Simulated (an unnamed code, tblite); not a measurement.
Cost and result up the ladder for AlH2(NCS) (CH2AlNS) (6 atoms). The state is a singlet with charge 0. Geometry: r2SCAN-D4/def2-TZVP.

```xyz
6

Al   -1.2116    0.0531   -0.4982
H    -2.2362    1.0069    0.2199
H    -1.5159   -0.8441   -1.7541
N     0.4392   -0.0110    0.1644
C     1.5398   -0.0664    0.6292
S     2.9847   -0.1385    1.2389
```

The unnamed code on 4 threads of Arm Neoverse V1 on a shared host; xTB runs through tblite. Times are rough, summed over both states, and most runs start from the orbitals of an earlier one. PBE0-D4/def2-TZVP serves as the yardstick here, not as an exact answer. The other state is a triplet.

The xTB rows come from tblite.

xTB has no spin-polarisation term.

```tsv
level	functions	vertical triplet (eV)	difference from PBE0-D4/def2-TZVP (eV)
GFN1-xTB	30	4.56	0.59
r2SCAN-D4/def2-TZVP	148	3.81	-0.15
GFN2-xTB	28	4.15	0.19
PBE0-D4/def2-TZVP (with forces)	148	3.96	0.00
PBE-D4/def2-TZVP	148	3.68	-0.28
```

(1) Estimate how long each takes.

Answers

(1) PBE-D4/def2-TZVP 5.3 s; PBE0-D4/def2-TZVP (with forces) 9.6 s; r2SCAN-D4/def2-TZVP 14 s. On shared hardware such times vary by a factor of up to 3.
